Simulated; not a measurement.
Trial structure: C2H8AlN, drawn as [CH3][AlH][CH2]N.

```xyz
12

C      1.1563    -0.4697    -0.1074
Al    -0.5478     0.1934     0.6948
C     -2.2643    -0.0512    -0.2830
N      2.0785     0.6396    -0.3140
H      0.9153    -0.9425    -1.0832
H      1.6106    -1.2302     0.5644
H     -0.5317     0.9225     2.1149
H     -2.7186     0.9404    -0.4852
H     -2.0706    -0.5726    -1.2428
H     -2.9580    -0.6578     0.3347
H      2.4142     0.9622     0.6228
H      2.9161     0.2658    -0.8159
```
Charge 0, spin multiplicity 1.

Level of theory: PBE0/def2-TZVP, restricted.

After 22 energy evaluations the energy has fallen by 13.9 kcal/mol and it rearranges. Against the intended bonding: Newly counted as bonds: Al2–N4 (2.85 → 2.01 Å). The end point (C1): minimum.

Final geometry:
```xyz
12

C      1.2219    -0.9479     0.1418
Al    -0.3388     0.0491     0.7694
C     -1.9380     0.1888    -0.3563
N      1.3553     0.5370    -0.1872
H      1.2161    -1.5345    -0.7743
H      2.0367    -1.2710     0.7851
H     -0.2746     0.6202     2.2556
H     -2.3492     1.2029    -0.3558
H     -1.7438    -0.0914    -1.3961
H     -2.7313    -0.4722     0.0084
H      2.1259     0.9872     0.2863
H      1.4199     0.7316    -1.1766
```

Another start of this set ends 22.2 kcal/mol lower at this level (C[CH2][AlH][NH2]; Cs). Bonds are judged by distance (1.2 times the sum of covalent radii, 1.32 for bridging hydrogen, 1.5 where pieces are held stiffly; atoms across a flat four-ring of two O, N, S or halogen bridges, and doubly bridged s-block atoms, are not joined).
